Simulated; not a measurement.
A set of 12 reactions (substitution), with CCSD(T)/CBS values in kJ/mol:

| reaction | ΔE |
| --- | --- |
| `N#CC(O)(F)[SiH3]` + H₂S → `OC(F)([SiH3])S` + `C#N` | 5.3 |
| `OC(F)O[SiH2]F` + NH₃ → `NC(F)O[SiH2]F` + H₂O | -2.5 |
| `CC1CC1=N` + H–F → `N=C1CC1F` + CH₄ | 62.9 |
| `CC#CCF` + `[SH][GeH3]` → `CC#C[S][GeH3]` + `CF` | 10.4 |
| `C[O][GeH]([OH])[Cl]` + `N[SiH](O)F` → `CO[SiH](N)F` + `[OH][GeH]([OH])[Cl]` | 1.9 |
| `N[SiH2]C[SiH2]Cl` + `BO` → `BOC[SiH2]Cl` + `N[SiH3]` | 122.0 |
| `FC1([SiH3])C=C1` + H–F → `FC1(F)C=C1` + SiH₄ | 47.7 |
| `FC1N=C1[TeH]` + NH₃ → `NC1=NC1F` + H₂Te | -0.5 |
| `[SiH3]OC([SiH3])S` + CH₃SH → `CSC([SiH3])S` + `O[SiH3]` | -47.7 |
| `C/C=C\CC` + `OBCl` → `COBCl` + `C/C=C\C` | 54.8 |
| `Cc1c(F)c(F)c(F)c(F)c1F` + HCl → `Fc1c(F)c(F)c(Cl)c(F)c1F` + CH₄ | 51.2 |
| `CC(=O)O[SiH2]F` + `CNN` → `CNNC` + `O=CO[SiH2]F` | 60.8 |

Gas-phase electronic energies from the program, PBE0-D4/def2-TZVP geometries. CBS: MP2 limit from def2 TZ/QZ plus the TZ coupled-cluster correction, frozen cores. This one scheme is used for every species. Double bonds are as drawn, so ΔE can hold a change between cis and trans. Functionals use def2-TZVPP. B3LYP here is the variant with VWN-RPA as its local correlation; programs differ in this. Elements past krypton have def2 core potentials. For Ge, Te outer-core shells are correlated without core-valence functions, which leaves a few kJ/mol of doubt a bond. Scalar relativity is left out up to krypton. One conformer a species, not always the lowest.

Give the mean, mean absolute and largest difference (level minus CCSD(T)/CBS, kJ/mol) for: r2SCAN-D4, B3LYP-D4, ωB97X-V, ωB97M-V, r2SCAN, PBE0, B3LYP, HF/def2-TZVPP, SCS-MP2/def2-TZVPP, CCSD/def2-TZVPP, CCSD(T)/def2-TZVPP, SCS-MP2/def2-QZVPP, MP2/CBS(def2), CCSD/CBS(def2). (Estimate.)

Computed: 
```
             level  mean  mean absolute  largest
         r2SCAN-D4  -4.2            7.5    -18.5
          B3LYP-D4  -5.2            8.5    -18.1
           ωB97X-V  -4.4            8.4    -20.3
           ωB97M-V  -3.0            6.4    -16.9
            r2SCAN  -4.5            8.0    -20.0
              PBE0  -4.2            7.8    -22.5
             B3LYP  -6.4           11.7    -25.0
     HF/def2-TZVPP  -5.2           15.1    -36.5
SCS-MP2/def2-TZVPP  -1.0            2.8      6.2
   CCSD/def2-TZVPP  -0.6            5.4    -12.8
CCSD(T)/def2-TZVPP  -0.6            3.6     -9.7
SCS-MP2/def2-QZVPP  -0.6            1.7     -3.5
     MP2/CBS(def2)   1.6            6.0     12.1
    CCSD/CBS(def2)   0.0            1.9     -4.5
```

The largest T1 diagnostic in the set is 0.015, for `O=CO[SiH2]F` (customary mark 0.02).

CCSD(T)/CBS is a level of theory with its own doubt, and the functionals carry their triple-zeta basis error, so these figures describe this set and don't rank the functionals.

Wall-clock times of runs on species here (2 to 15 atoms): PBE0-D4/def2-TZVPP single point (45 runs), 0.15 to 6 s each on 2 to 4 threads, plus one NVIDIA H100 GPU for 2 of the runs; B97M-V/def2-TZVPP single point (35 runs), 0.45 to 17 s each on 2 to 4 threads, plus one NVIDIA H100 GPU for 2 of the runs; MP2/def2-QZVPP single point (29 runs), 4.3 to 76 s each on 2 to 4 threads, plus one NVIDIA H100 GPU for 2 of the runs; PBE0-D4/def2-TZVP vibrational analysis (35 runs), 0.8 s to 4.9 min each on 2 to 4 threads, plus one NVIDIA H100 GPU for 2 of the runs. They ran on various AMD EPYC, Arm Neoverse and Intel Xeon processors (where recorded). Some hosts and some GPUs were shared, and the program was a development build.
